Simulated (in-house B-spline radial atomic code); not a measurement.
Ionising Cf3+ with different functionals

Computed with a radial B-spline atomic code at the basis-set limit: scalar-relativistic (spin-free X2C) Hamiltonian, Fermi nucleus of rms radius 5.84348 fm, spin-polarised at highest spin, spherical fractional occupations for the functionals, and exact exchange of hybrids averaged over the configuration. The ionisation energy is the difference of two self-consistent energies, [Rn] 5f9 → [Rn] 5f8, without Breit or QED terms; ε is the level of the shell that loses the electron (its least bound occupied spin orbital). There is no spin-orbit coupling in this Hamiltonian.

| method | rung | ΔSCF (eV) | -ε(5f) (eV) |
| --- | --- | --- | --- |
| PBE0 | global hybrid | 37.97 | 32.91 |
| B3LYP | global hybrid | 38.14 | 32.55 |
| TPSSh | global hybrid | 38.07 | 31.46 |
| BHandHLYP | global hybrid | 37.16 | 34.70 |
| r2SCAN0 | global hybrid | 37.38 | 32.38 |
| B97-1 | global hybrid | 38.08 | 32.59 |
| HSE06 | range-separated hybrid | 37.91 | 32.43 |
| wB97X | range-separated hybrid | 37.80 | 35.32 |
| CAM-B3LYP | range-separated hybrid | 38.01 | 34.41 |
| LC-wPBE | range-separated hybrid | 38.15 | 35.78 |

(1) Among the functionals, which spreads more, the ΔSCF values or the orbital energies?

(2) How do they compare with the NIST value?

Results:

(1) The orbital energies: ΔSCF values span about 0.99 eV and the orbital energies 4.31 eV; here energy differences depend much less on the functional than eigenvalues do.

(2) NIST lists 37.7 eV ± 0.4 (semi-empirical, ground level to ground level). Errors run from -0.54 to +0.45 eV; all lie within about twice that uncertainty, so the table can't rank the methods.

Run times: 10 timed runs behind this took 1.2 to 8.6 s of wall time each (median 1.8 s), on one thread (processor not recorded).
